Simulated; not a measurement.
Lv I, configuration [Rn] 5f14 6d10 7s2 7p4 (a chosen configuration; the ground configuration is not known). All-electron calculation, Dirac Kohn-Sham, BLYP, spin-unpolarised, spherical densities, point nucleus; open shells fill j = l - 1/2 first. Program: a radial shooting solver on a logarithmic mesh with Libxc functionals.

X-ray form factor f0, the Fourier transform of the density (f0(0) = 116):

| sin(theta)/lambda (1/angstrom) | f0 (electrons) |
|---|---|
| 0.05 | 114.317 |
| 0.1 | 110.120 |
| 0.15 | 104.812 |
| 0.2 | 99.242 |
| 0.25 | 93.798 |
| 0.3 | 88.657 |
| 0.4 | 79.491 |
| 0.5 | 71.741 |
| 0.6 | 65.149 |
| 0.8 | 54.601 |
| 1 | 46.712 |
| 1.25 | 39.536 |
| 1.5 | 34.291 |
| 2 | 26.514 |

Timing: the run behind this took 0.25 s of wall time on one thread (processor not recorded).
